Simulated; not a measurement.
Reactions of `O=C[CH2][ZnH]`.

Isolated molecules relaxed with PBE0-D4/def2-TZVP; ΔE leaves out vibrations. CCSD(T)/CBS is the MP2 limit (def2-TZVPP, def2-QZVPP) plus CCSD(T) − MP2 in def2-TZVPP, frozen cores. This one scheme is used for every species. Double bonds are as drawn, so ΔE can hold a change between cis and trans. For Br outer-core shells are correlated without core-valence functions, which leaves a few kJ/mol of doubt a bond. Scalar relativity is left out up to krypton. One conformer a species, not always the lowest. Close contacts that the SMILES don't draw, and that count in the energies: Zn···S 2.57 Å in `N[C](=S)[ZnH]`.

Problem. Order these by ΔE at CCSD(T)/CBS, lowest first. (An estimate is asked.)
A. `O=C[CH2][ZnH]` + `ClCC1CO1` → `[ZnH][CH2]C1CO1` + `O=CCCl`
B. `O=C[CH2][ZnH]` + `NCF` → `FC[NH][ZnH]` + acetaldehyde
C. `O=C[CH2][ZnH]` + HBr → `O=CCBr` + `[ZnH2]`
D. `O=C[CH2][ZnH]` + `C/C=C(\F)OC` → `C/C=[C](/F)[ZnH]` + `COCC=O`
E. `O=C[CH2][ZnH]` + CH₃OH → `CO[CH2][ZnH]` + `C=O`
F. `O=C[CH2][ZnH]` + dimethyl ether → `C[O][ZnH]` + `CCC=O`
G. `O=C[CH2][ZnH]` + `NC([SiH3])=S` → `N[C](=S)[ZnH]` + `O=CC[SiH3]`

Solution. F (-77.7 kJ/mol), B (-20.2 kJ/mol), G (-10.3 kJ/mol), A (+21.8 kJ/mol), D (+56.7 kJ/mol), C (+69.1 kJ/mol), E (+109.0 kJ/mol).

Largest T1 diagnostic: 0.019, for `N[C](=S)[ZnH]`.

Wall times of runs on species here: PBE0-D4/def2-TZVP vibrational analysis (18 runs), 3.5 s to 2.8 min each. They ran on 2 to 4 threads of various AMD EPYC, Arm Neoverse and Intel Xeon processors (where recorded). Some shared hosts; development build.
